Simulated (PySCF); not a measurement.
# Computed structure and properties of [Er(NC)2]+

System: [Er(NC)2]+ (singlet in the valence; each metal's 4f electrons, 11 of them, lie in its core potential, out of spins and levels); start: template (C2v). Method: PySCF 2.14.0, RKS PBE0, Er lcecp-1-SVP with ECP57, N def2-SVP, C def2-SVP; non-relativistic Hamiltonian with scalar-relativistic core potentials where named; density fitting; no spin-orbit coupling.

Input of the relaxation:

```python
mol = gto.M(atom='''
Er     0.00000     0.00000    -0.27813
N      2.10730    -0.00000     0.66497
C      3.18440    -0.00000     1.14697
N     -2.10730     0.00000     0.66497
C     -3.18440     0.00000     1.14697''',
    basis={'Er': 'lcecp-1-SVP', 'N': 'def2-SVP', 'C': 'def2-SVP'},
    ecp={'Er': 'lcecp-1-SVP'},
    charge=1, spin=0)
mf = dft.RKS(mol, xc='PBE0')
mf.grids.atom_grid = (50, 194)  # f atoms: unpruned, at least (60, 302)
mf = mf.density_fit()  # fitting sets: Er AutoAux, N def2-universal-JKFIT, C def2-universal-JKFIT
mf.conv_tol = 1e-08; mf.max_cycle = 55
mf.kernel(dm0)  # dm0: converged density of the start geometry
# quasi-Newton relaxation in Cartesian coordinates to a largest gradient under 0.00045 Eh/bohr, steps kept in the point group
```

Run from Python with OMP_NUM_THREADS=2; the lines above give its settings. Where DIIS fails, smearing, a level shift and second-order steps follow.
It took 35 s on 2 threads of Arm Neoverse V1 (shared host), from the converged density of the start.

Course of the relaxation:

```tsv
step	energy above end (eV)	largest force component within the symmetry (eV/Å)
0	0.8484	4.170
1	0.3468	1.981
2	0.1227	0.902
3	0.0827	0.296
4	0.0459	0.491
5	0.0184	0.389
6	0.0064	0.161
7	0.0045	0.082
8	0.0040	0.105
9	0.0020	0.216
10	0.0008	0.145
11	0.0001	0.034
12	0.0000	0.002
```

Relaxed geometry (C2v):

```xyz
5

Er    0.0000    0.0000   -0.5329
N     1.7240    0.0000    0.6265
C     2.7054    0.0000    1.3129
N    -1.7240    0.0000    0.6265
C    -2.7054    0.0000    1.3129
```

```tsv
contact	Å
Er1–N2 (NC)	2.078
Er1–N4 (NC)	2.078
```

On the finer grid (75, 302):

```
HOMO                                                          : -12.89 eV
LUMO                                                          : -8.55 eV
Dipole about the centre of mass                               : 7.36 D
Set of Mulliken populations of Er1 outside the core potential : s 2.22, p 6.16, d 1.00, f 0.04
D3(BJ) dispersion energy (not in the energies)                : -0.106 eV
```

```tsv
atom	Mulliken (e)	Löwdin (e)	spin (e)
Er1	1.57	1.26	0.00
N2	-0.33	-0.24	0.00
C3	0.05	0.11	0.00
N4	-0.33	-0.24	0.00
C5	0.05	0.11	0.00
```

The 4f levels lie in the core potential and are missing. Their spin isn't counted.

On the grid (50, 194), as all that follows. Harmonic modes: a minimum; lowest 61 cm⁻¹ (negative: unstable), highest 2091 cm⁻¹, zero-point energy 0.362 eV.

Taking off one NC (charge -1, singlet; the rest: singlet) in vacuum, both parts rigid, costs 14.11 eV; the small basis without counterpoise inflates it. Most of it is the attraction of opposite charges; other ways to part are cheaper, and one spin state was tried for the rest.

Rigid scan of NC along the line from its metal:

```tsv
distance to N2 (Å)	energy (eV)
1.78	1.375
1.88	0.528
1.98	0.114
2.08	0.000
2.18	0.088
2.28	0.307
2.48	0.959
2.78	2.077
3.18	3.348
3.68	4.426
```

One start shape was tried, so this needn't be the lowest isomer.

An lcecp potential fixes the number of 4f electrons, so in runs with it no electron can move into or out of that shell.
